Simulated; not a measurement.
**What each rung costs, and what it gives**

Saddle point of CH4BCl2N, closed shell (CH₄BCl₂N ([CH3][NH][B]([Cl])[Cl]) → CH₃BClN ([CH3][N][B][Cl]) + HCl; bonds formed: Cl2–H5; bonds broken: B1–Cl2, N3–H5), PBE0-D4/def2-TZVP structure:

B1  (-0.763, -0.640, 0.903)
Cl2  (-0.961, -2.414, -1.029)
N3  (-0.036, -0.044, 0.026)
C4  (0.761, 1.107, -0.269)
H5  (-0.281, -1.066, -0.784)
Cl6  (-1.648, -1.176, 2.224)
H7  (0.790, 1.801, 0.573)
H8  (0.355, 1.630, -1.138)
H9  (1.783, 0.803, -0.506)
(Å)

Barriers are electronic and count from the start structure reached by relaxing down the imaginary mode.

Basis: as named in each row; cores frozen in the correlated methods. B3LYP uses VWN-RPA correlation. Extrapolation: Hartree–Fock as exp(−7.88 √X), correlation as X^−2.97.

Times are rough, for one single point on 4 threads of a shared host (Intel Xeon).

The estimate by CCSD(T) at an estimated basis limit (MP2 extrapolated from triple and quadruple zeta, plus CCSD(T) − MP2 in triple zeta) is 301.4 kJ/mol.

| method | basis | time (s) | barrier (kJ/mol) | method less estimate |
| --- | --- | --- | --- | --- |
| HF | STO-3G | 1 | 443.9 | 142.5 |
| PBE-D4 | STO-3G | 2 | 332.0 | 30.6 |
| SPW92 | def2-SVP | 3 | 278.3 | -23.1 |
| PBE-D4 | def2-SVP | 3 | 275.0 | -26.4 |
| B3LYP-D4 | 6-31G | 4 | 294.1 | -7.3 |
| SPW92 | def2-TZVPP | 5 | 271.1 | -30.3 |
| PBE0-D4 | def2-SVP | 6 | 300.5 | -0.9 |
| PBE-D4 | def2-TZVPP | 6 | 268.7 | -32.7 |
| BLYP-D4 | def2-TZVPP | 10 | 260.7 | -40.7 |
| wB97M-V | def2-SVP | 11 | 307.0 | 5.6 |
| r2SCAN-D4 | def2-TZVPP | 12 | 283.6 | -17.8 |
| BHLYP-D4 | def2-TZVPP | 12 | 308.8 | 7.4 |
| B3LYP-D4 | def2-TZVPP | 13 | 281.8 | -19.6 |
| RPA on PBE | def2-TZVPP | 14 | 300.3 | -1.1 |
| PBE0-D4 | def2-TZVPP | 15 | 293.0 | -8.4 |
| CAM-B3LYP-D4 | def2-TZVPP | 15 | 295.3 | -6.1 |
| CCSD(T) | def2-SVP | 18 | 314.2 | 12.8 |
| r2SCAN0-D4 | def2-TZVPP | 18 | 300.4 | -1.0 |
| B97M-V | def2-TZVPP | 20 | 295.6 | -5.8 |
| wB97X-V | def2-TZVPP | 22 | 306.9 | 5.5 |
| B2PLYP | def2-TZVPP | 23 | 289.7 | -11.7 |
| PBE-QIDH | def2-TZVPP | 23 | 307.9 | 6.5 |
| wB97M-V | def2-TZVPP | 28 | 299.4 | -2.0 |
| MP2 | def2-QZVPP | 72 | 297.8 | -3.5 |
| CCSD(T) | def2-TZVPP | 150 | 303.4 | 2.0 |

All methods are single points on the PBE0-D4 structures.

No T1 diagnostic of these runs exceeds 0.014.

Labels in which every atom is bracketed show which atoms are joined, not bond orders.
